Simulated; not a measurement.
Isolated molecules relaxed with PBE0-D4/def2-TZVP; ΔE leaves out vibrations. CCSD(T)/CBS is the MP2 limit (def2-TZVPP, def2-QZVPP) plus CCSD(T) − MP2 in def2-TZVPP, frozen cores. This one scheme is used for every species. Functionals use def2-TZVPP. B3LYP here is the variant with VWN-RPA as its local correlation; programs differ in this. One conformer a species, not always the lowest.

Reaction (formal exchange of groups at the Si–O bond): `C[SiH2][AlH][O][SiH3]` + `C#CF` → `FC#C[SiH3]` + `C[SiH2][AlH][OH]`

(1) Is it downhill or uphill in electronic energy at CCSD(T)/CBS, and by how much? (An estimate is asked.)

(2) What do these levels give: B3LYP-D4, B2PLYP, PBE, B3LYP, HF/def2-TZVPP, MP2/def2-TZVPP, SCS-MP2/def2-TZVPP, CCSD(T)/def2-TZVPP, HF/def2-QZVPP, HF/CBS(def2), MP2/CBS(def2), CCSD/CBS(def2)? (Best estimate.)

Largest T1 diagnostic among the species: 0.013.

Results:

(1) The program gave: Uphill: ΔE = +0.67 eV.

(2) The program gave: B3LYP-D4 0.69, B2PLYP 0.66, PBE 0.49, B3LYP 0.64, HF/def2-TZVPP 0.83, MP2/def2-TZVPP 0.65, SCS-MP2/def2-TZVPP 0.69, CCSD(T)/def2-TZVPP 0.67, HF/def2-QZVPP 0.85, HF/CBS(def2) 0.85, MP2/CBS(def2) 0.65, CCSD/CBS(def2) 0.70 eV.

From PBE to PBE0 (25 % exact exchange), in def2-TZVPP and without D4, ΔE moves by +0.07 eV. The D4 term adds +0.05 eV with B3LYP and +0.03 eV with PBE0; it sums over pairs of atoms, weighted by their polarisabilities, and B3LYP, whose exchange is more repulsive, gets the larger term. In def2-TZVPP, CCSD(T) changes the Hartree–Fock value by −0.16 eV (the triples alone add −0.03 eV) and MP2 changes it by −0.18 eV.

Wall times of runs on species here (4 to 14 atoms): PBE0-D4/def2-TZVPP single point (4 runs), 2 to 6.5 s each on 2 to 4 threads; CCSD(T)/def2-QZVPP single point, 16 s on one NVIDIA H100 GPU, with 2 threads; MP2/def2-QZVPP single point (3 runs), 11 to 30 s each on 2 to 4 threads; CCSD(T)/def2-TZVPP single point (4 runs), 9.1 s to 7.1 min each on 2 to 4 threads. They ran on various AMD EPYC, Arm Neoverse and Intel Xeon processors. The hosts and some GPUs were shared, so the times are rough. The program was a development build.
